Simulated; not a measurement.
Breaking the Sn1–H2 bond in H2Sn (SMILES [SnH2]) (multiplicity 1 held, fragments rigid). Energies count from the point at 1.780 Å.
Geometry at that point (charge 0, multiplicity 1):
```xyz
3

Sn     0.00659    -0.00056     0.04773
H     -0.17502    -1.25086    -1.20678
H     -0.15443     1.27894    -1.17987
```

R- and RO- levels are restricted; in cc, def2 and unpolarised 6-31G sets they are followed outwards from rest. U- levels take the lowest unrestricted solution at each point, which mixes spins at long bonds. Active spaces are followed from a long bond inwards. Full CI gives the lowest state of the spin. Curves can end on different states.

Correlated levels freeze the cores. Filled d and f shells under p-block atoms count as core.

Codes used: the program. Each number belongs to the level named beside it. In def2 rows elements past Kr take small-core potentials, without spin–orbit coupling.

```csv
level,energy at R = 5.697 Å (kJ/mol)
R-MP2/def2-SVP,362.7
R-SCS-MP2/def2-SVP,320.9
R-CCSD/def2-SVP,280.9
R-CCSD(T)/def2-SVP,214.1
U-CCSD(T)/def2-SVP,256.5
R-CCSDT(Q)/def2-SVP,257.1
"SC-NEVPT2 on CASSCF(2,2)/def2-SVP",[?]
"FIC-MRCISD+Q on CASSCF(2,2)/def2-SVP",257.5
FCI/def2-SVP,257.7
```

At this distance R-CCSD ends too high (280.9 kJ/mol) and R-CCSD(T) too low (214.1) against full CI in the same basis (257.7): both are failures of these methods on a closed-shell reference at a broken bond, not the bond's true energy.

**Question.** What belongs in the gaps?

**Answer.** 
- SC-NEVPT2 on CASSCF(2,2)/def2-SVP, energy at R = 5.697 Å (kJ/mol): 246.4

Doubts at one or more of the structures used: a restricted determinant that unrestricted orbitals would lower (R-MP2/def2-SVP, R-SCS-MP2/def2-SVP, R-CCSD/def2-SVP, R-CCSD(T)/def2-SVP, R-CCSDT(Q)/def2-SVP); other coupled-cluster roots lie near (R-CCSD/def2-SVP, R-CCSD(T)/def2-SVP, R-CCSDT(Q)/def2-SVP); T1 above 0.05 (R-CCSD/def2-SVP, R-CCSD(T)/def2-SVP, U-CCSD(T)/def2-SVP, R-CCSDT(Q)/def2-SVP); a spin-contaminated determinant (U-CCSD(T)/def2-SVP).
